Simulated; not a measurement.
Reactions of `O[SiH](O)[AlH2]`.

Gas-phase electronic energies from the program, PBE0-D4/def2-TZVP geometries. CCSD(T)/CBS is the MP2 limit (def2-TZVPP, def2-QZVPP) plus CCSD(T) − MP2 in def2-TZVPP, frozen cores. This one scheme is used for every species. Functionals use def2-TZVPP. def2 core potentials past Kr. For Nb outer-core shells are correlated without core-valence functions, which leaves a few kJ/mol of doubt a bond. Each species was taken in one conformer, which may not be the lowest.

| reaction | MP2/CBS(def2) (kJ/mol) | ωB97X-V (kJ/mol) | CCSD(T)/CBS(def2) (kJ/mol) |
| --- | --- | --- | --- |
| `O[SiH](O)[AlH2]` + `C[SiH](O)F` → `C[SiH](F)[O][AlH2]` + `O[SiH2]O` | -204 | -190 | -194 |
| `O[SiH](O)[AlH2]` + `C#CC#CC` → `C#CC#[C][AlH2]` + `C[SiH](O)O` | -132 | -114 | -124 |
| `O[SiH](O)[AlH2]` + `O[SiH](S)Cl` → `O[SiH](O)S[SiH](O)Cl` + `[AlH3]` | -115 | -100 | -102 |
| `O[SiH](O)[AlH2]` + `O[SiH](O)F` → `O[SiH](O)O[SiH](O)F` + `[AlH3]` | -171 | -163 | -164 |
| `O[SiH](O)[AlH2]` + `S[SiH2]Cl` → `O[SiH](O)S[SiH2]Cl` + `[AlH3]` | -112 | -98 | -100 |
| `O[SiH](O)[AlH2]` + `C=C1C=C1` → `O[SiH2][AlH2]` + `C=C1C=C1O` | 160 | 142 | 155 |
| `O[SiH](O)[AlH2]` + `C=C[SiH2]S` → `C=C[SiH2][S][AlH2]` + `O[SiH2]O` | -169 | -150 | -156 |
| `O[SiH](O)[AlH2]` + `[OH][Nb]([OH])([F])([F])[F]` → `O[SiH](F)[AlH2]` + `[OH][Nb]([OH])([OH])([F])[F]` | -26 | -17 | -25 |
| `O[SiH](O)[AlH2]` + H₂O → `O[SiH](O)O` + `[AlH3]` | -149 | -144 | -142 |
| `O[SiH](O)[AlH2]` + `OBN[SiH2]O` → `O[SiH2]N[SiH](O)O` + `O[BH][AlH2]` | 33 | 34 | 34 |

Largest T1 diagnostic: 0.020, for `[OH][Nb]([OH])([OH])([F])[F]`.

Wall times of runs on species here (3 to 13 atoms): PBE0-D4/def2-TZVPP single point (27 runs), 0.2 to 15 s each on 2 to 4 threads, plus one NVIDIA H100 GPU for 4 of the runs; PBE0-D4/def2-TZVP vibrational analysis (23 runs), 0.8 s to 3.7 min each on 2 to 4 threads, plus one NVIDIA H100 GPU for 3 of the runs. They ran on various AMD EPYC, Arm Neoverse and Intel Xeon processors (where recorded). Some hosts and some GPUs were shared, so the times are rough. The program was a development build.
